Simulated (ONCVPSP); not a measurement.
PBE ONCV dataset for magnesium, scalar-relativistic all-electron reference.

Input for ONCVPSP 4.0.1:

```
# ATOM AND REFERENCE CONFIGURATION
# atsym  z   nc   nv     iexc    psfile
  Mg 12.00    1    4        4      upf
#
#   n    l    f
    1    0    2.00
    2    0    2.00
    2    1    6.00
    3    0    1.50
    3    1    0.50
#
# PSEUDOPOTENTIAL AND OPTIMIZATION
# lmax
    2
#
#   l,   rc,      ep,       ncon, nbas, qcut
    0    0.95    0.00    4    7   16.10
    1    1.40    0.00    3    6   11.20
    2    1.10    0.40    5    9   10.00
#
# LOCAL POTENTIAL
# lloc, lpopt,  rc(5),   dvloc0
    4    4    0.70   -1.00
#
# VANDERBILT-KLEINMAN-BYLANDER PROJECTORs
# l, nproj, debl
    0    2    3.30
    1    3    3.80
    2    2    3.30
#
# MODEL CORE CHARGE
# icmod, fcfact, rcfact
    1    0.70    0.00
#
# LOG DERIVATIVE ANALYSIS
# epsh1, epsh2, depsh
   -4.00    5.00    0.02
#
# OUTPUT GRID
# rlmax, drl
    6.00    0.01
#
# TEST CONFIGURATIONS
# ncnf
    4
# nvcnf
#   n    l    f
    4
    2    0    2.00
    2    1    6.00
    3    0    2.00
    3    1    0.00
#
    4
    2    0    2.00
    2    1    6.00
    3    0    1.00
    3    1    0.00
#
    4
    2    0    2.00
    2    1    6.00
    3    0    0.00
    3    1    0.00
#
    4
    2    0    2.00
    2    1    6.00
    3    0    1.50
    3    1    0.00
#
```

Command:

```bash
oncvpsp.x < Mg.dat > Mg.out
```

The program printed (shortened: citation, most of the input echo, consistency checks and plot data are left out):

```
ONCVPSP  (Optimized Norm-Conservinng Vanderbilt PSeudopotential)
scalar-relativistic version 4.0.1

#   n    l    f        energy (Ha)
    1    0    2.00    -4.6331580E+01
    2    0    2.00    -2.9737292E+00
    2    1    6.00    -1.7522719E+00
    3    0    1.50    -1.9188281E-01
    3    1    0.50    -6.3475373E-02

Reference configufation results
  iterations    26
  all-electron total energy (Ha)   -2.00216721D+02

Begin loop to  construct optimized pseudo wave functions
and semi-local pseudopoentials for all angular momenta

Calculating optimized projector #   1

 for l=   0

    Fraction of norm inside rc  0.818728
    Optimizing pswf for qcut=  16.08 a_B^-1,  ecut= 129.33 Ha
    Residual kinetic energy error=  2.88D-08 Ha

    Energy error per electron        Cutoff
         Ha          eV             Ha
         0.01000     0.27211       46.88
         0.00100     0.02721       67.81
         0.00010     0.00272       84.88
         0.00001     0.00027       99.20

Calculating optimized projector #   2

 for l=   0

    Fraction of norm inside rc  0.023509
    Optimizing pswf for qcut=  16.08 a_B^-1,  ecut= 129.33 Ha
    Residual kinetic energy error=  3.39D-09 Ha

    Energy error per electron        Cutoff
         Ha          eV             Ha
         0.01000     0.27211        9.97
         0.00100     0.02721       44.91
         0.00010     0.00272       67.53
         0.00001     0.00027       85.18

   Wellstate for l =  1  n =  5
     eigenvalue =   3.7365
     asymptotic potential =   4.2365
     half-point radius =  3.0928

Calculating optimized projector #   1

 for l=   1

    Fraction of norm inside rc  0.952587
    Optimizing pswf for qcut=  11.20 a_B^-1,  ecut=  62.72 Ha
    Residual kinetic energy error=  2.94D-07 Ha

    Energy error per electron        Cutoff
         Ha          eV             Ha
         0.01000     0.27211       35.62
         0.00100     0.02721       43.18
         0.00010     0.00272       49.39
         0.00001     0.00027       54.30

Calculating optimized projector #   2

 for l=   1

    Fraction of norm inside rc  0.017486
    Optimizing pswf for qcut=  11.20 a_B^-1,  ecut=  62.72 Ha
    Residual kinetic energy error=  1.74D-08 Ha

    Energy error per electron        Cutoff
         Ha          eV             Ha
         0.01000     0.27211       22.99
         0.00100     0.02721       34.00
         0.00010     0.00272       42.73
         0.00001     0.00027       49.62

Calculating optimized projector #   3

 for l=   1

    Fraction of norm inside rc  0.113048
    Optimizing pswf for qcut=  11.20 a_B^-1,  ecut=  62.72 Ha
    Residual kinetic energy error=  3.57D-06 Ha

    Energy error per electron        Cutoff
         Ha          eV             Ha
         0.01000     0.27211       37.85
         0.00100     0.02721       47.47
         0.00010     0.00272       54.79
         0.00001     0.00027       60.33

   Wellstate for l =  2  n =  3
     eigenvalue =   0.4000
     asymptotic potential =   0.9000
     half-point radius =  4.3194

   Wellstate for l =  2  n =  5
     eigenvalue =   3.7000
     asymptotic potential =   4.2000
     half-point radius =  3.1002

Calculating optimized projector #   1

 for l=   2

    Fraction of norm inside rc  0.013277
    Optimizing pswf for qcut=  10.01 a_B^-1,  ecut=  50.11 Ha
    Residual kinetic energy error=  4.34D-06 Ha

    Energy error per electron        Cutoff
         Ha          eV             Ha
         0.01000     0.27211        6.02
         0.00100     0.02721       17.75
         0.00010     0.00272       31.93
         0.00001     0.00027       44.80

Calculating optimized projector #   2

 for l=   2

    Fraction of norm inside rc  0.096105
    Optimizing pswf for qcut=  10.01 a_B^-1,  ecut=  50.11 Ha
    Residual kinetic energy error=  1.62D-04 Ha

    Energy error per electron        Cutoff
         Ha          eV             Ha
         0.01000     0.27211       25.35
         0.00100     0.02721       40.34
         0.00010     0.00272       52.69
         0.00001     0.00027       96.90

Construct Vanderbilt / Kleinmman-Bylander projectors

B matrix Hermiticity error, ll=   0
   1   2    1.6598E-04

  Orthonormal projector coefficients  1.2903E+01  1.6769E+00

B matrix Hermiticity error, ll=   1
   1   2    5.5837E-05
   1   3    3.0717E-04
   2   3   -5.4650E-05

  Orthonormal projector coefficients -6.6917E+00 -3.7034E+00 -8.0190E-01

B matrix Hermiticity error, ll=   2
   1   2   -2.7646E-05

  Orthonormal projector coefficients -5.7109E+00 -1.1768E+00

Model core correction analysis
  based on d2Exc/dn_idn_j

d2excae - all-electron derivatives

   -6.925751D-02   -6.173397D-02   -2.605524D-03   -1.018553D-03
   -6.170716D-02   -6.426639D-02   -2.563189D-03   -1.199543D-03
   -2.430709D-03   -2.371174D-03   -3.299659D-04   -9.972454D-05
   -9.681520D-04   -1.143287D-03   -9.414109D-05   -3.659810D-05

d2excps - pseudofunction derivatives with no core correction

   -7.031316D-02   -6.229757D-02   -2.893530D-03   -1.173693D-03
   -6.227085D-02   -6.130766D-02   -2.431724D-03   -1.106413D-03
   -2.718889D-03   -2.239673D-03   -3.315586D-04   -9.960815D-05
   -1.123332D-03   -1.050153D-03   -9.402427D-05   -3.430074D-05

rms 2nd derivative error    8.204398E-04

Polynomial model core charge

d2excps - pseudofunction derivatives with core correction

   -6.449586D-02   -6.173214D-02   -2.569897D-03   -1.152506D-03
   -6.170396D-02   -6.127876D-02   -2.396839D-03   -1.102989D-03
   -2.395023D-03   -2.204780D-03   -3.136336D-04   -9.837691D-05
   -1.102095D-03   -1.046728D-03   -9.279302D-05   -3.414517D-05

rms 2nd derivative error    1.407835E-03

Pseudoatom total energy  -60.602577

Diagnostic tests using Vanderbilt-Kleinman-Bylander pseudopotentials
  1 or more projectors used as specified by nproj input data

   l    rcore       rmatch      e in        delta e   norm test  slope test

   0   0.9532359   0.9821782  -2.9737292  -0.0000053   1.0001213   1.0001360
   0   0.9532359   0.9821782  -0.1918828   0.0000047   1.0000815   1.0000590

   1   1.4062714   1.4489689  -1.7522719  -0.0000043   1.0001026   1.0001030
   1   1.4062714   1.4489689  -0.0634754   0.0000012   1.0000206   1.0000287
   1   1.4062714   1.4489689   3.7365246   0.0000212   1.0002434   1.0002434

   2   1.1004035   1.1338141   0.4000000   0.0000207   1.0000706   1.0000706
   2   1.1004035   1.1338141   3.7000000   0.0000340   1.0001986   1.0001986

 Testing for bound ghosts
   n   l    E NL Schr. Eq   E Basis Diag.   E Cutoff

   1   0       -2.973735       -2.973256    207.44
   2   0       -0.191878        0.437089    207.44

   2   1       -1.752276       -1.752228    113.06
   3   1       -0.063474        0.161653    113.06

 Testing for highly-localized positive-energy ghosts
       l    <radius>/rc     E Basis Diag.   E Cutoff

Test configuration 0

   n   l     f        eae           eps        diff
   1   0  2.0000  -46.33158031
   2   0  2.0000   -2.97372921   -2.97373451   -5.29D-06
   2   1  6.0000   -1.75227192   -1.75227624   -4.32D-06
   3   0  1.5000   -0.19188281   -0.19187810    4.71D-06
   3   1  0.5000   -0.06347537   -0.06347416    1.22D-06

    Total energies and differences
      AE_ref= -2.00216721D+02  AE_tst= -2.00216721D+02  dif=  0.00D+00
      PS_ref= -6.06025774D+01  PS_tst= -6.06025774D+01  dif= -3.98D-13
      PSP excitation error=  3.98D-13

Test configuration 1

   n   l     f        eae           eps        diff
   1   0  2.0000  -46.29130288
   2   0  2.0000   -2.93426666   -2.93394353    3.23D-04
   2   1  6.0000   -1.71302518   -1.71277357    2.52D-04
   3   0  2.0000   -0.17292380   -0.17291337    1.04D-05

    Total energies and differences
      AE_ref= -2.00216721D+02  AE_tst= -2.00279817D+02  dif= -6.31D-02
      PS_ref= -6.06025774D+01  PS_tst= -6.06656714D+01  dif= -6.31D-02
      PSP excitation error= -2.22D-06

Test configuration 2

   n   l     f        eae           eps        diff
   1   0  2.0000  -46.63013699
   2   0  2.0000   -3.26756754   -3.26779284   -2.25D-04
   2   1  6.0000   -2.04605563   -2.04579609    2.60D-04
   3   0  1.0000   -0.41813532   -0.41814204   -6.72D-06

    Total energies and differences
      AE_ref= -2.00216721D+02  AE_tst= -1.99987287D+02  dif=  2.29D-01
      PS_ref= -6.06025774D+01  PS_tst= -6.03731417D+01  dif=  2.29D-01
      PSP excitation error= -2.13D-06

Test configuration 3

   n   l     f        eae           eps        diff
   1   0  2.0000  -47.04686345
   2   0  2.0000   -3.67376858   -3.67524109   -1.47D-03
   2   1  6.0000   -2.45137639   -2.45144029   -6.39D-05

    Total energies and differences
      AE_ref= -2.00216721D+02  AE_tst= -1.99435128D+02  dif=  7.82D-01
      PS_ref= -6.06025774D+01  PS_tst= -5.98209154D+01  dif=  7.82D-01
      PSP excitation error= -6.96D-05

Test configuration 4

   n   l     f        eae           eps        diff
   1   0  2.0000  -46.45005748
   2   0  2.0000   -3.09087706   -3.09076076    1.16D-04
   2   1  6.0000   -1.86953323   -1.86926839    2.65D-04
   3   0  1.5000   -0.29104377   -0.29103492    8.85D-06

    Total energies and differences
      AE_ref= -2.00216721D+02  AE_tst= -2.00164272D+02  dif=  5.24D-02
      PS_ref= -6.06025774D+01  PS_tst= -6.05501296D+01  dif=  5.24D-02
      PSP excitation error=  3.77D-07
```

The run took about 5.5 s on one core of a shared server CPU.
